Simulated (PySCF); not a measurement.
C5H9F2N.
Atom-mapped SMILES: `[F:1][CH2:2][C@@H:3]1[CH2:4][C@H:5]([F:6])[CH2:7][NH:8]1` (hydrogens: H9, H10 on C2; H11 on C3; H12, H13 on C4; H14 on C5; H15, H16 on C7; H17 on N8)

Geometry (GFN2-xTB, Å), atoms numbered from 1 in this order:
```
atom  x, y, z in Å
F1     2.773   -0.407   -0.314
C2     1.736    0.312    0.236
C3     0.566    0.370   -0.757
C4    -0.608    1.159   -0.175
C5    -1.358    0.117    0.655
F6    -0.942    0.178    1.974
C7    -0.964   -1.237    0.048
N8    -0.037   -0.920   -1.031
H9     2.123    1.312    0.454
H10    1.457   -0.193    1.165
H11    0.934    0.793   -1.698
H12   -1.251    1.512   -0.979
H13   -0.296    2.001    0.439
H14   -2.437    0.284    0.685
H15   -1.828   -1.759   -0.369
H16   -0.531   -1.865    0.839
H17    0.656   -1.644   -1.181
```

Theory: TDDFT PBE0/def2-SVPD, vertical, gas phase, core orbitals frozen in the response in PySCF.

Broadening: Gaussians 0.3 eV wide at half height, area fixed by f = 4.319×10⁻⁹ ∫ε dν̃. The width is an assumption, not a result. The curve ends short of the highest state used, and states not computed would add to its high-energy end.

| E (eV) | ε (L mol⁻¹ cm⁻¹) |
| --- | --- |
| 5.70 | 1 |
| 5.75 | 3 |
| 5.80 | 9 |
| 5.85 | 25 |
| 5.90 | 59 |
| 5.95 | 119 |
| 6.00 | 206 |
| 6.05 | 305 |
| 6.10 | 390 |
| 6.15 | 434 |
| 6.20 | 431 |
| 6.26 | 394 |
| 6.31 | 373 |
| 6.36 | 378 |
| 6.41 | 396 |
| 6.46 | 396 |
| 6.51 | 358 |
| 6.56 | 285 |
| 6.61 | 204 |
| 6.66 | 147 |
| 6.71 | 149 |
| 6.76 | 243 |
| 6.81 | 454 |
| 6.86 | 786 |
| 6.91 | 1187 |
| 6.96 | 1560 |
| 7.01 | 1793 |
| 7.06 | 1832 |
| 7.11 | 1708 |
| 7.16 | 1506 |

Question: Locate the maxima and give the states behind the curve.

Answer: 201 nm (6.17 eV), ε about 440, made up of S1 (94%); 193 nm (6.44 eV), ε about 400, made up of S2 (92%); 176 nm (7.04 eV), ε about 1800, made up of S3 (87%) and S4 (13%) (ε in L mol⁻¹ cm⁻¹; maxima over ε = 5, shares over 10%). The states used: S1 6.15 eV (f 0.0046); S2 6.46 eV (f 0.0042); S3 7.02 eV (f 0.018); S4 7.23 eV (f 0.0074); S5 7.45 eV (f 0.0089); S6 7.76 eV (f 0.018).

Question: What would ε be at 7.04 eV, the highest of these maxima, with half the width (0.15 eV)?

Answer: About 3060 L mol⁻¹ cm⁻¹ against 1840, a factor of about 1.7; a lone state at its own centre would give exactly 2.

Question: Coming from long wavelengths, where does ε first pass 100 L mol⁻¹ cm⁻¹?

Answer: At about 209 nm (5.94 eV), 0.21 eV below S1.

Question: On this curve, what absorbance would a 10⁻⁴ mol/L sample give at 193 nm over a 1 cm path?

Answer: 193 nm is 6.424 eV, where ε is about 400 L mol⁻¹ cm⁻¹, so A = ε c l ≈ 0.04 (Beer–Lambert, with the gas-phase spectrum and the assumed width).

One conformer stands for the species.

Run time: the TDDFT PBE0/def2-SVPD run behind this (17 atoms in its input) took 51 s (wall time) on one thread of Arm Neoverse V1, with a peak memory of 0.95 GiB. The host was shared with other jobs.
